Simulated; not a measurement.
Bonds to the group Y in adamantane-like cage (HSn)3(YSn)S6. Gas-phase values, no solvent. Each species was relaxed from one start; no search for lower structures was made at this level. In the def2 sets, heavy atoms carry core potentials. Strings in code marks are SMILES.

The HOMO–LUMO gap from two functionals at the same geometries (PBE0-D3(BJ)/def2-SVP), both: PBE-D3(BJ)/def2-SVP and B3LYP-D3(BJ)/def2-SVP. B3LYP has the VWN-RPA correlation part, as in Gaussian.

```tsv
species	B3LYP-D3(BJ)/def2-SVP (eV)
Y = methyl (adamantane-like cage (HSn)3(methylSn)S6)	5.00
Y = isopropyl (adamantane-like cage (HSn)3(isopropylSn)S6)	4.98
Y = n-butyl (adamantane-like cage (HSn)3(n-butylSn)S6)	4.99
Y = vinyl	4.97
```

Task: What does PBE-D3(BJ)/def2-SVP give for each?

Result: 
- Y = methyl (adamantane-like cage (HSn)3(methylSn)S6): 3.47
- Y = isopropyl (adamantane-like cage (HSn)3(isopropylSn)S6): 3.46
- Y = n-butyl (adamantane-like cage (HSn)3(n-butylSn)S6): 3.46
- Y = vinyl: 3.44
Over these rows, drawn at random from the members with no instability flagged (it was tested for open shells, ions and some series alone), PBE minus B3LYP-D3(BJ): mean -1.52 eV, from -1.53 eV to -1.52 eV.
